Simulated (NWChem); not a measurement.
```json
[
 {"": "A", "SMILES": "[CH3][La]([F])[F]", "formula": "CH3F2La", "geometry optimised at": "PBE0/def2-SVP"},
 {"": "B", "SMILES": "[CH3][Ga]([F])[F]", "formula": "CH3F2Ga", "geometry optimised at": "PBE0/def2-SVP"},
 {"": "C", "SMILES": "[SeH][TeH]", "formula": "H2TeSe", "geometry optimised at": "PBE0/def2-SVP"},
 {"": "D", "SMILES": "CB(F)F", "formula": "CH3BF2", "geometry optimised at": "PBE0/def2-SVP"}
]
```

**Question.** Rank by vertical ionisation energy (ΔSCF), lowest first, as NWChem gives it at PBE/def2-SVP; def2 core potentials past Kr.

**Answer.** A (8.44 eV), C (8.65 eV), B (11.39 eV), D (12.34 eV)
